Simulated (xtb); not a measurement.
xtb input (GFN2-xTB):

```bash
xtb mol.xyz --gfn 2 --sp --chrg 1 --uhf 1
```
mol.xyz:
```
4

W      0.03912518    -0.01282985    -0.00865191
O      1.61331285    -0.52903435    -0.35675858
F     -0.76242127    -0.35617808     1.67128614
F     -0.99333055     0.93192074    -1.28302944
```

Output:

```
           -------------------------------------------------
          |                Calculation Setup                |
           -------------------------------------------------

           -------------------------------------------------
          |                 G F N 2 - x T B                 |
           -------------------------------------------------

        Reference                      10.1021/acs.jctc.8b01176
      * Hamiltonian:
        H0-scaling (s, p, d)           1.850000    2.230000    2.230000
        zeta-weighting                 0.500000
      * Dispersion:
        s8                             2.700000
        a1                             0.520000
        a2                             5.000000
        s9                             5.000000
      * Repulsion:
        kExp                           1.500000    1.000000
        rExp                           1.000000
      * Coulomb:
        alpha                          2.000000
        third order                    shell-resolved
        anisotropic                    true
        a3                             3.000000
        a5                             4.000000
        cn-shift                       1.200000
        cn-exp                         4.000000
        max-rad                        5.000000

          ...................................................
          :                      SETUP                      :
          :.................................................:
          :  # basis functions                  22          :
          :  # atomic orbitals                  21          :
          :  # shells                            9          :
          :  # electrons                        25          :
          :  max. iterations                   250          :
          :  Hamiltonian                  GFN2-xTB          :
          :  restarted?                      false          :
          :  GBSA solvation                  false          :
          :  PC potential                    false          :
          :  electronic temp.          300.0000000     K    :
          :  accuracy                    1.0000000          :
          :  -> integral cutoff          0.2500000E+02      :
          :  -> integral neglect         0.1000000E-07      :
          :  -> SCF convergence          0.1000000E-05 Eh   :
          :  -> wf. convergence          0.1000000E-03 e    :
          :  Broyden damping             0.4000000          :
          :  net charge                          1          :
          :  unpaired electrons                  1          :
          ...................................................

 iter      E             dE          RMSdq      gap      omega  full diag
   1      1.9209810  0.192098E+01  0.475E+01    0.21       0.0  T
   2    -10.0400547 -0.119610E+02  0.379E+01    1.29       1.0  T
   3    -12.1343549 -0.209430E+01  0.413E+01    1.59       1.0  T
   4    -12.2601602 -0.125805E+00  0.361E+01    0.44       1.0  T
   5    -12.2432716  0.168885E-01  0.364E+01    0.56       1.0  T
   6      1.9613225  0.142046E+02  0.149E+02    1.92       1.0  T
[...]
        18                         -0.4827452             -13.1362
       ...                                ...                  ...
        21                          0.0397076               1.0805
      -------------------------------------------------------------
                  HL-Gap            0.0600148 Eh            1.6331 eV
             Fermi-level           -0.6594208 Eh          -17.9438 eV

 SCC (total)                   0 d,  0 h,  0 min,  0.016 sec
 SCC setup                      ...        0 min,  0.000 sec (  0.394%)
 Dispersion                     ...        0 min,  0.000 sec (  0.151%)
 classical contributions        ...        0 min,  0.000 sec (  0.076%)
 integral evaluation            ...        0 min,  0.000 sec (  2.344%)
 iterations                     ...        0 min,  0.015 sec ( 93.398%)
 molecular gradient             ...        0 min,  0.001 sec (  3.263%)
 printout                       ...        0 min,  0.000 sec (  0.302%)

         :::::::::::::::::::::::::::::::::::::::::::::::::::::
         ::                     SUMMARY                     ::
         :::::::::::::::::::::::::::::::::::::::::::::::::::::
         :: total energy             -15.477390008922 Eh    ::
         :: gradient norm              0.045572270576 Eh/a0 ::
         :: HOMO-LUMO gap              1.633085310926 eV    ::
         ::.................................................::
         :: SCC energy               -15.503310624399 Eh    ::
         :: -> isotropic ES           -0.035648774303 Eh    ::
         :: -> anisotropic ES          0.001373155620 Eh    ::
         :: -> anisotropic XC          0.000999672438 Eh    ::
         :: -> dispersion             -0.001518175905 Eh    ::
         :: repulsion energy           0.025920615477 Eh    ::
         :: add. restraining           0.000000000000 Eh    ::
         :: total charge               1.000000000000 e     ::
         :::::::::::::::::::::::::::::::::::::::::::::::::::::

           -------------------------------------------------
          |                Property Printout                |
           -------------------------------------------------

    * Orbital Energies and Occupations

         #    Occupation            Energy/Eh            Energy/eV
      -------------------------------------------------------------
         1        2.0000           -1.2012439             -32.6875
         2        2.0000           -1.1847102             -32.2376
         3        2.0000           -1.0042471             -27.3270
         4        2.0000           -0.8545025             -23.2522
         5        2.0000           -0.8198949             -22.3105
         6        2.0000           -0.8134905             -22.1362
         7        2.0000           -0.8122333             -22.1020
         8        2.0000           -0.8056074             -21.9217
         9        2.0000           -0.8047759             -21.8991
        10        2.0000           -0.7580223             -20.6268
        11        2.0000           -0.7515782             -20.4515
        12        2.0000           -0.7411272             -20.1671
        13        1.0000           -0.6521902             -17.7470 (HOMO)
        14                         -0.5921754             -16.1139 (LUMO)
        15                         -0.5704188             -15.5219
        16                         -0.5324448             -14.4886
        17                         -0.5002380             -13.6122
        18                         -0.4827452             -13.1362
        19                         -0.2001420              -5.4461
        20                          0.0126550               0.3444
        21                          0.0397076               1.0805
      -------------------------------------------------------------
                  HL-Gap            0.0600148 Eh            1.6331 eV
             Fermi-level           -0.6594208 Eh          -17.9438 eV

     #   Z          covCN         q      C6AA      α(0)
     1  74 W        2.345     1.457   349.824    41.252
     2   8 O        0.830    -0.228    18.531     5.771
     3   9 F        0.757    -0.115    10.393     3.808
     4   9 F        0.757    -0.115    10.393     3.808

 Mol. C6AA /au·bohr⁶  :        830.490515
 Mol. C8AA /au·bohr⁸  :      78318.394914
 Mol. α(0) /au        :         54.637723

Wiberg/Mayer (AO) data.
largest (>0.10) Wiberg bond orders for each atom

 ---------------------------------------------------------------------------
     #   Z sym  total        # sym  WBO       # sym  WBO       # sym  WBO
 ---------------------------------------------------------------------------
     1  74 W    4.958 --     2 O    2.397     3 F    1.280     4 F    1.280
     2   8 O    2.651 --     1 W    2.397     3 F    0.127     4 F    0.127
     3   9 F    1.472 --     1 W    1.280     2 O    0.127
     4   9 F    1.472 --     1 W    1.280     2 O    0.127
 ---------------------------------------------------------------------------

Topologies differ in total number of bonds
Writing topology from bond orders to xtbtopo.mol

molecular dipole:
                 x           y           z       tot (Debye)
 q only:       -0.206       0.068       0.046
   full:       -1.094       0.359       0.242       2.991
Note: The following floating-point exceptions are signalling: IEEE_UNDERFLOW_FLAG IEEE_DENORMAL
normal termination of xtb
molecular quadrupole (traceless):
                xx          xy          yy          xz          yz          zz
 q only:       -1.472       1.438       1.700       0.699       0.870      -0.228
  q+dip:       -1.413       1.438       1.724       0.686       0.928      -0.311
   full:       -1.610       1.522       1.780       0.751       0.871      -0.170

           -------------------------------------------------
          | TOTAL ENERGY              -15.477390008922 Eh   |
          | GRADIENT NORM               0.045572270576 Eh/α |
          | HOMO-LUMO GAP               1.633085310926 eV   |
           -------------------------------------------------

------------------------------------------------------------------------
------------------------------------------------------------------------
 total:
 SCF:
```
